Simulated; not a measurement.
**Energy profile**

The step: CH₃InO ([CH3][O][In]) + CH₄ → CH₃In ([CH3][In]) + CH₄O ([CH3][OH]); bonds formed: In1–C5, O2–H4; bonds broken: In1–O2, H4–C5 (atoms numbered as in the saddle structure below).

```json
{"atom": "In1", "x (Å)": "-1.1351", "y (Å)": "-1.8809", "z (Å)": "0.2092"}
{"atom": "O2", "x (Å)": "0.0347", "y (Å)": "-0.3247", "z (Å)": "-1.0080"}
{"atom": "C3", "x (Å)": "1.4206", "y (Å)": "-0.1677", "z (Å)": "-1.1388"}
{"atom": "H4", "x (Å)": "-0.4488", "y (Å)": "0.1549", "z (Å)": "-0.0512"}
{"atom": "C5", "x (Å)": "-1.2177", "y (Å)": "0.4561", "z (Å)": "1.1586"}
{"atom": "H6", "x (Å)": "1.9115", "y (Å)": "-0.0066", "z (Å)": "-0.1682"}
{"atom": "H7", "x (Å)": "1.6537", "y (Å)": "0.6915", "z (Å)": "-1.7783"}
{"atom": "H8", "x (Å)": "1.8691", "y (Å)": "-1.0574", "z (Å)": "-1.5965"}
{"atom": "H9", "x (Å)": "-0.8585", "y (Å)": "1.4906", "z (Å)": "1.0677"}
{"atom": "H10", "x (Å)": "-2.3122", "y (Å)": "0.5209", "z (Å)": "1.1455"}
{"atom": "H11", "x (Å)": "-0.9172", "y (Å)": "0.1232", "z (Å)": "2.1600"}
```

Electronic energies by CCSD(T) at an estimated basis limit (MP2 extrapolated from triple and quadruple zeta, plus CCSD(T) − MP2 in triple zeta), on PBE0-D4/def2-TZVP structures; C$_{2}$H$_{7}$InO, closed shell; no counterpoise correction. Basis: def2-TZVPP and def2-QZVPP; cores frozen in the correlated methods. Filled d shells of the heavier atoms are correlated. Core potentials replace the inner electrons of the atoms past krypton. The def2 sets are not built for correlating such inner shells, so the correlated values are less sure here. Extrapolation: Hartree–Fock as exp(−7.88 √X), correlation as X^−2.97.

Task: Give the profile in eV, counted from the separated reactants. (Judge from chemistry; the value comes from the calculation.)

Result: By the calculation:
```json
{"point": "separated: CH$_{3}$InO (linked as [CH3][O][In]; In1, O2, C3, H6, H7, H8; singlet) + CH$_{4}$ (H4, C5, H9, H10, H11; singlet)", "eV": "0.000"}
{"point": "start structure", "eV": "-0.084"}
{"point": "saddle", "eV": "1.447"}
{"point": "end structure", "eV": "0.907"}
{"point": "separated: CH$_{3}$In (linked as [CH3][In]; In1, C5, H9, H10, H11; singlet) + CH$_{4}$O (linked as [CH3][OH]; O2, C3, H4, H6, H7, H8; singlet)", "eV": "1.296"}
```

No T1 diagnostic of these runs exceeds 0.019.

For scale, one of the runs: CCSD(T)/def2-TZVPP, 241 basis functions, launched by `dft run in.yaml --threads 8 --pin off --events-out ev --progress --plain --max-ram 19148MiB`. The run took 100 s on 8 CPU threads of an Arm Neoverse V1 (shared host), with 5.2 GiB of host memory at its peak.
